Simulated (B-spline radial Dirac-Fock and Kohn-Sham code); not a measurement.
Model: configuration-average Dirac-Fock orbitals. Program: a B-spline atomic structure program.

**Question.** This computed X-ray form factor belongs to an atom or ion in its tabulated ground configuration. Which?

| sin θ/λ (Å⁻¹) | f₀ |
| --- | --- |
| 0.1 | 77.885 |
| 0.15 | 76.538 |
| 0.4 | 64.620 |
| 0.49 | 59.521 |
| 0.61 | 53.072 |
| 0.74 | 46.987 |
| 1.67 | 23.697 |
| 2.51 | 15.195 |
| 3.78 | 10.450 |

**Answer.** Bk¹⁸⁺, with 79 electrons in [Xe] 4f14 5d10 6s1. f₀ tends to the number of electrons as s goes to zero, which the first rows give only roughly, and the rate of fall reflects the nuclear charge, 97.

**Question.** This computed X-ray form factor belongs to an atom or ion in its tabulated ground configuration. Which?

```
sin θ/λ (Å⁻¹)      f₀
         0.05  26.983
         0.11  26.920
         0.14  26.871
         0.22  26.682
         0.44  25.759
         0.89  22.389
         1.79  13.814
         2.85   7.563
         4.54   4.664
```

**Answer.** Er⁴¹⁺, with 27 electrons in [Ar] 3d9. f₀ tends to the number of electrons as s goes to zero, which the first rows give only roughly, and the rate of fall reflects the nuclear charge, 68.

**Question.** This computed X-ray form factor belongs to an atom or ion in its tabulated ground configuration. Which?

```csv
sin θ/λ (Å⁻¹),f₀
0.2,80.686
0.25,77.630
0.35,70.834
0.45,64.014
0.7,50.101
1.2,34.087
1.4,29.826
1.6,26.166
6,5.884
```

**Answer.** Fm¹³⁺, with 87 electrons in [Xe] 4f14 5d10 5f5 6s2 6p2. f₀ tends to the number of electrons as s goes to zero, which the first rows give only roughly, and the rate of fall reflects the nuclear charge, 100.

**Question.** This computed X-ray form factor belongs to an atom or ion in its tabulated ground configuration. Which?

| sin θ/λ (Å⁻¹) | f₀ |
| --- | --- |
| 0.05 | 69.759 |
| 0.25 | 64.471 |
| 0.3 | 62.333 |
| 0.4 | 57.563 |
| 0.45 | 55.066 |
| 0.7 | 43.345 |
| 0.9 | 35.956 |
| 1 | 32.904 |
| 4 | 7.841 |

**Answer.** Fr¹⁷⁺, with 70 electrons in [Xe] 4f14 5d2. f₀ tends to the number of electrons as s goes to zero, which the first rows give only roughly, and the rate of fall reflects the nuclear charge, 87.

**Question.** This computed X-ray form factor belongs to an atom or ion in its tabulated ground configuration. Which?

```tsv
sin θ/λ (Å⁻¹)	f₀
0.05	83.641
0.15	80.895
0.2	78.660
0.45	63.435
0.9	41.804
1.1	36.048
1.2	33.639
2	20.002
3	13.316
```

**Answer.** Es¹⁵⁺, with 84 electrons in [Xe] 4f14 5d10 5f4 6s2. f₀ tends to the number of electrons as s goes to zero, which the first rows give only roughly, and the rate of fall reflects the nuclear charge, 99.
